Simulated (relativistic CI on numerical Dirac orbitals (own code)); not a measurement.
# What each ingredient does to the levels of Pa⁸²⁺

Base calculation: Dirac-Coulomb-Breit CI, orbitals from a KLI potential per configuration, model QED, unscaled Slater integrals.

CI space (outside the closed core 1s2): 2s2.2p5, 2s.2p6, 2s2.2p4.3s, 2s2.2p4.3p, 2p6.3s, 2s2.2p4.3d, 2p6.3p, 2p6.3d, 2s.2p5.3s, 2s.2p5.3p, 2s.2p5.3d, 2s2.2p4.4s, 2s2.2p4.4p, 2s2.2p4.4d, 2s2.2p4.4f, 2s2.2p3.3s2, 2s2.2p3.3s.3p, 2s2.2p4.5s, 2s2.2p3.3s.3d, 2s2.2p4.5p, 2s2.2p3.3p2, 2s2.2p4.5d, 2s2.2p4.5f, 2s2.2p4.5g, 2s.2p5.4s, 2s2.2p3.3p.3d, 2s.2p5.4p, 2s.2p4.3s2, 2s.2p5.4d, 2s2.2p3.3d2, 2s.2p5.4f, 2s.2p4.3s.3p, 2s.2p4.3s.3d, 2s.2p4.3p2, 2s.2p4.3p.3d, 2s.2p5.5s. Levels of other configurations are missing.

Variants: (1) QED terms removed. Shifts of the energy above 2s2.2p5 2P°_3/2, in eV, for the lowest level and the first level of each name with at least 55 % of one term (blank where a level changes its place among those of its configuration and J or its character, or is not in the variant):

| Level | Base | Δ(1) |
| --- | --- | --- |
| 2s2.2p5 2P°_3/2 | 0.0 | 0.0 |
| 2s2.2p5 2P°_1/2 | 3710.5 | -0.7 |
| 2s.2p6 2S_1/2 | 4385.1 | +35.8 |
| 2s2.2p4.3s 4P_5/2 | 12775.5 | -4.4 |
| 2s2.2p4.3s 2P_3/2 | 12790.5 | -4.4 |
| 2s2.2p4.3s 2S_1/2 | 12865.6 | -4.4 |
| 2s2.2p4.3p 2P°_1/2 | 13053.7 | +6.1 |
| 2s2.2p4.3p 4D°_7/2 | 14024.4 | +5.6 |
| 2s2.2p4.3d 2D_3/2 | 14302.5 | +8.1 |
| 2s2.2p4.3d 4F_9/2 | 14445.9 | +7.6 |
| 2s2.2p4.3d 2P_1/2 | 14465.2 | +7.6 |
| 2s2.2p4.3s 4P_3/2 | 16508.6 | -5.0 |
| 2s2.2p4.3s 2P_1/2 | 16521.6 | -5.1 |
| 2s2.2p4.3s 2D_5/2 | 16527.2 | -5.0 |
| 2s2.2p4.3s 2D_3/2 | 16536.9 | -5.0 |
| 2s.2p5.3s 4P°_5/2 | 17086.8 | +31.7 |
| 2s.2p5.3s 2P°_3/2 | 17125.6 | +31.6 |
| 2s.2p5.3s 2P°_1/2 | 17214.5 | +31.7 |
| 2s.2p5.3p 2D_3/2 | 17402.9 | +42.0 |
| 2s2.2p4.3p 2F°_7/2 | 17772.1 | +4.9 |
| 2s2.2p4.3d 4D_1/2 | 17940.5 | +7.4 |
| 2s2.2p4.3d 4F_5/2 | 17958.5 | +7.5 |

At this charge energies of transitions that change n are usually good to better than 1 %, and those within a shell (Δn = 0) to a few per cent.

Ionisation energy from the two ground configurations alone: base 25069.8 eV; QED terms removed 25077.9 eV. The NIST ASD value (theoretical) is 25080 eV.

LS names give the leading component of a level, which can be under half, so a name can repeat, a term be missing and a line seem to break the LS rules.

Cost: of two timed runs behind this, the shorter took 1.8 s of wall time and the longer 4 s, on one thread (processor not recorded).
